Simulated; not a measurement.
Reactions of CH₇BOSSi (`CB[SiH](O)S`).

Computed with an electronic-structure code on PBE0-D4/def2-TZVP structures; ΔE is electronic, products minus reactants. CCSD(T)/CBS is the MP2 limit (def2-TZVPP, def2-QZVPP) plus CCSD(T) − MP2 in def2-TZVPP, frozen cores. This one scheme is used for every species. Functionals use def2-TZVPP. For Ge outer-core shells are correlated without core-valence functions, which leaves a few kJ/mol of doubt a bond. Scalar relativity is left out up to krypton. Each species was taken in one conformer, which may not be the lowest. Close contacts that the SMILES don't draw, and that count in the energies: S···B 2.13 Å in `CB[SiH](O)S`.

| reaction | B2PLYP (kJ/mol) | CCSD(T)/CBS(def2) (kJ/mol) |
| --- | --- | --- |
| `CB[SiH](O)S` + `CCC` → `CBC(C)C` + `O[SiH2]S` | -26 | -25 |
| `CB[SiH](O)S` + GeH₄ → `O[SiH](S)[GeH3]` + `BC` | -35 | -33 |
| `CB[SiH](O)S` + NH₃ → `CBN` + `O[SiH2]S` | -180 | -168 |
| `CB[SiH](O)S` + `CN(C)[SiH2]O` → `O[SiH2][SiH](O)S` + `CBN(C)C` | -107 | -103 |
| `CB[SiH](O)S` + `CC(C)N` → `C[SiH](O)S` + `CBC(C)N` | -72 | -67 |
| `CB[SiH](O)S` + `BS[SiH3]` → `BS[SiH2]BC` + `O[SiH2]S` | -16 | -14 |
| `CB[SiH](O)S` + CH₃OH → `CO[SiH](O)S` + `BC` | -145 | -138 |
| `CB[SiH](O)S` + `O[SiH](O)F` → `CBO[SiH](O)F` + `O[SiH2]S` | -178 | -168 |
| `CB[SiH](O)S` + `CCS` → `CBSCC` + `O[SiH2]S` | -138 | -132 |
| `CB[SiH](O)S` + `NCS` → `CBSCN` + `O[SiH2]S` | -154 | -146 |

Largest T1 diagnostic: 0.014, for `BS[SiH3]`.

Wall times of runs on species here (4 to 16 atoms): PBE0-D4/def2-TZVPP single point (25 runs), 0.46 to 16 s each on 2 to 4 threads; PBE0-D4/def2-TZVP vibrational analysis (16 runs), 7.5 s to 4.8 min each on 2 to 4 threads, plus one NVIDIA H100 GPU for 2 of the runs. They ran on various AMD EPYC, Arm Neoverse and Intel Xeon processors (where recorded). Some hosts and some GPUs were shared, so the times are rough. The program was a development build.
